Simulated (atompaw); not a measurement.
## Before and after: PAW (atompaw) potential for Fr (Z = 87)

Fr, PAW, made with atompaw 4.2.0.5 (LDA (PW92), scalar-relativistic). Core [Xe] 4f14 5d10 6s2, reference 6p6 6d0.5 7s0.5 7p0. Waves: 7s (bound): rc 3.00 bohr; 7s channel at 1.15 Ry: rc 3.00 bohr; 6p (bound): rc 3.00 bohr; 7p (bound, empty): rc 3.00 bohr; 6d (bound): rc 3.00 bohr; 6d channel at 0.35 Ry: rc 3.00 bohr. Local part: bessel scheme, radius 3.00 bohr. Core correction: smooth core density matched at 1.55 bohr. Augmentation charge: besselshape compensation charge, radius 2.55 bohr; PAW radius 3.00 bohr; waves and projectors: custom polynom2 7 10 vanderbiltortho.

Change: local potential bessel scheme, radius 1.62 bohr.

Cutoffs: the cutoffs (Ry, on a coarse ladder) from which the occupation-weighted sum of valence levels, in a spherical-Bessel basis at the reference potential, stays within 10 and 1 mRy of its value at 400 Ry; they do not see the model core or the augmentation charge, which bear on the density cutoff.

Task: What does the change do?

Result: The potential gets neither clearly harder nor softer (18 Ry and 40 Ry → 18 Ry and 40 Ry); both files keep a bound ghost (s); the range in which the s phases agree narrows (upper end 4.8 → 1.5).

| quantity | base | changed |
| --- | --- | --- |
| cutoff, loose | 18 Ry | 18 Ry |
| cutoff, tight | 40 Ry | 40 Ry |
| bound ghosts | s | s |
| s: phases at 3.00 bohr within 0.05 rad from the reference energy up to (Ry; the scan ends near 5) | 4.8 | 1.5 |
| p: phases at 3.00 bohr within 0.05 rad from the reference energy up to (Ry; the scan ends near 5) | 1.8 | 1.6 |
| d: phases at 3.00 bohr within 0.05 rad from the reference energy up to (Ry; the scan ends near 5) | 4.3 | 3.4 |
| lowest overlap eigenvalue by channel | s 0.43, p 0.85, d 0.94 | s 0.43, p 0.84, d 0.95 |

 A true bound ghost makes a file unfit for plane-wave use even where its test errors are small: the radial tests pick states by their node count and pass the ghost by. The cutoffs see the waves, projectors and local potential, not the compensation charge or the core.

Of two timed runs behind this, the shorter took 14 s of wall time and the longer 15 s, on one thread (processor not recorded).
